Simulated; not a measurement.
The numbers below are computed, except where a source is named.
Fm9+, configuration [Rn] 5f5. Code: a radial shooting solver on a logarithmic mesh with Libxc functionals. Model: non-relativistic Kohn-Sham, LB94 model potential, spin-polarised, spherical densities, point nucleus; open shells are filled with parallel spins first (spin-orbit coupling, left out, can overturn this in heavy ions); relativity is left out, which matters for an element this heavy.

Normalised radial functions P(r) = r R(r), r in bohr:

r           6s up    6p up  6p down
0.002114   0.0783   0.0053   0.0052
0.003256   0.1065   0.0118   0.0117
0.005016   0.1339   0.0257   0.0253
0.007726   0.1460   0.0529   0.0522
0.0119     0.1158   0.1007   0.0992
0.01833    0.0139   0.1675   0.1651
0.02824   -0.1466   0.2189   0.2157
0.04349   -0.2337   0.1631   0.1607
0.06646   -0.0467  -0.0722  -0.0712
0.1024     0.2979  -0.3022  -0.2979
0.1577     0.1165  -0.0444  -0.0436
0.2429    -0.4395   0.4177   0.4117
0.3741     0.0687  -0.0599  -0.0594
0.5763     0.6141  -0.5959  -0.5855
0.8877    -0.5184   0.3726   0.3715
1.367     -1.0539   1.0442   1.0384
2.106     -0.3604   0.4529   0.4655
3.244     -0.0236   0.0411   0.0442

6s up: eigenvalue -177.99 eV, 5 radial nodes at r = 0.0191, 0.0703, 0.171, 0.363, 0.758 bohr, <r> = 1.30 bohr, 90 % of the charge inside 1.81 bohr. 6p up: eigenvalue -156.24 eV, 4 radial nodes at r = 0.0598, 0.163, 0.364, 0.785 bohr, <r> = 1.39 bohr, 90 % of the charge inside 1.94 bohr. 6p down: eigenvalue -153.68 eV, 4 radial nodes at r = 0.0598, 0.163, 0.363, 0.783 bohr, <r> = 1.40 bohr, 90 % of the charge inside 1.96 bohr.

Run time: the run behind this took 0.27 s of wall time on one thread (processor not recorded).
